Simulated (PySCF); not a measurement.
The dipole of `CC(C)[C@H]1COC(=O)C(=O)O1` from its density and from atomic charges.

Coordinates (GFN2-xTB, Å) and charges (e) from the PBE0/pcSseg-1 density (PySCF):

```tsv
atom	x	y	z	Mulliken	IAO	Hirshfeld	ESP-fitted
C1	1.763	-0.643	-0.828	-0.2278	-0.4264	-0.1197	-0.4963
C2	1.198	-0.201	0.519	-0.3446	-0.0981	-0.0185	+0.2847
C3	1.858	1.086	1.005	-0.2113	-0.4229	-0.1132	-0.5334
C4	-0.332	-0.053	0.479	+0.0030	+0.0628	+0.0455	+0.0885
C5	-0.874	0.865	-0.610	+0.1238	-0.0835	+0.0042	-0.0051
O6	-2.284	0.975	-0.472	-0.4356	-0.3238	-0.1022	-0.3511
C7	-2.966	-0.150	-0.208	+0.4441	+0.4563	+0.1945	+0.5499
O8	-4.146	-0.137	-0.021	-0.3314	-0.3822	-0.2304	-0.4538
C9	-2.145	-1.458	-0.155	+0.4365	+0.4552	+0.1943	+0.6214
O10	-2.619	-2.514	-0.459	-0.3322	-0.3850	-0.2328	-0.4670
O11	-0.877	-1.359	0.262	-0.4316	-0.3299	-0.0890	-0.4127
H12	1.708	0.159	-1.561	+0.1070	+0.1310	+0.0390	+0.1122
H13	1.220	-1.507	-1.200	+0.1391	+0.1536	+0.0400	+0.1426
H14	2.807	-0.922	-0.712	+0.1269	+0.1502	+0.0486	+0.1445
H15	1.395	-0.996	1.246	+0.1428	+0.1501	+0.0458	+0.0390
H16	1.719	1.892	0.289	+0.1083	+0.1335	+0.0406	+0.1344
H17	2.926	0.925	1.128	+0.1297	+0.1530	+0.0507	+0.1606
H18	1.448	1.397	1.963	+0.1211	+0.1427	+0.0447	+0.1219
H19	-0.686	0.314	1.454	+0.1397	+0.1409	+0.0435	+0.0866
H20	-0.632	0.464	-1.602	+0.1434	+0.1492	+0.0497	+0.1090
H21	-0.489	1.881	-0.517	+0.1492	+0.1732	+0.0646	+0.1240
```

What dipole does each set of charges give (1 e·Å = 4.803 D), and what does the density give?

The full density gives (6.02, 3.12, 0.42) D, 6.79 D in size; dipole vectors point from the negative to the positive end.

| scheme | μx | μy | μz | size (D) | share of the full size (%) | angle to the full dipole (°) |
| --- | --- | --- | --- | --- | --- | --- |
| Mulliken | 6.90 | 4.16 | -0.57 | 8.08 | 119 | 8 |
| IAO | 6.43 | 3.43 | 0.49 | 7.30 | 108 | 1 |
| Hirshfeld | 4.45 | 2.33 | 0.39 | 5.04 | 74 | 1 |
| ESP-fitted | 6.09 | 3.14 | 0.41 | 6.87 | 101 | 0 |

Which set comes closest?

Length of the difference vector: ESP-fitted 0.08 D, IAO 0.52 D, Mulliken 1.69 D, Hirshfeld 1.76 D. Closest: ESP-fitted. ESP charges are fitted to the potential around the molecule, whose slowest-falling term is the dipole's. 

What is left for the Hirshfeld atoms' own dipoles?

The shares of the density sum to the whole, so what Σ q r misses lies in dipoles about the nuclei. The atomic dipoles sum to (6.02, 3.12, 0.42) − (4.45, 2.33, 0.39) = (1.57, 0.79, 0.03) D, 1.76 D in size.

With the origin at the mean of the coordinates, (0.000, 0.001, 0.000) Å, which are the largest single terms, by size, of the Hirshfeld dipole along the direction of the full one?

O8 +4.14, O10 +3.92, C7 -2.53, C9 -2.41, C3 -1.20 D; all 21 atoms together +5.03 D. The single terms depend on the origin, their sum doesn't.

Give the size of the full dipole in other units.

6.79 D = 2.671 au = 1.414 e·Å = 22.65 × 10⁻³⁰ C·m.

The structure is a single GFN2-xTB conformer in the gas phase; no vibrational or solvent corrections.

The values belong to the conformer `[CH3:1][CH:2]([CH3:3])[C@H:4]1[CH2:5][O:6][C:7](=[O:8])[C:9](=[O:10])[O:11]1`: C1–C2–C4–C5 -55°.

The PBE0/pcSseg-1 NMR shielding run behind this (21 atoms in its input) needed 57 s of wall time on one thread of Arm Neoverse V1, with a peak memory of 1.1 GiB. The host was shared with other jobs.
